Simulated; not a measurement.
Ra0.5+, configuration [Rn] 7s(up 1, down 0.5) (fractional occupations, a model configuration). All-electron calculation, scalar-relativistic Kohn-Sham, r2SCAN, spin-polarised, spherical densities, finite nucleus; meta-GGA in the generalised Kohn-Sham scheme; Fermi nuclear charge, rms radius 5.7211 fm. Program: a radial shooting solver on a logarithmic mesh with Libxc functionals.

Radial electron density D(r) = 4 pi r^2 rho(r):

r (bohr)  D(r) (e/bohr)  spin D(r)
0.002439          53.32   0.000495
0.003359          73.88   0.000650
0.004625          96.28   0.000770
0.006421          116.0   0.000771
0.008842          125.3   0.000563
0.01227           120.9   0.000152
0.0169            111.4  -0.000136
0.02328           117.2   0.000222
0.03232           148.3    0.00124
0.0445            170.7    0.00138
0.06178           150.2  -0.000100
0.08508           135.5   0.000572
0.1172            160.9    0.00283
0.1626            135.3  0.0000783
0.224             95.84    0.00322
0.3084            114.2    0.00300
0.4282            78.44    0.00186
0.5897            38.89     0.0127
0.8186            30.16   -0.00391
1.127             15.92     0.0263
1.552             8.312     0.0205
2.155             4.562   -0.00602
2.968             1.593     0.0944
4.087            0.6045      0.163
5.673            0.2585     0.0803
7.813           0.04781     0.0113
10.85          0.002236  0.0000731

D(r) has 4 maxima, at r = 0.00935, 0.0449, 0.126, 0.313 bohr, and minima at 0.0185, 0.0798, 0.224 bohr, inside which lie 1.85, 10.90, 30.08 electrons.

Timing: the run behind this took 0.51 s (wall time) on one thread (processor not recorded).
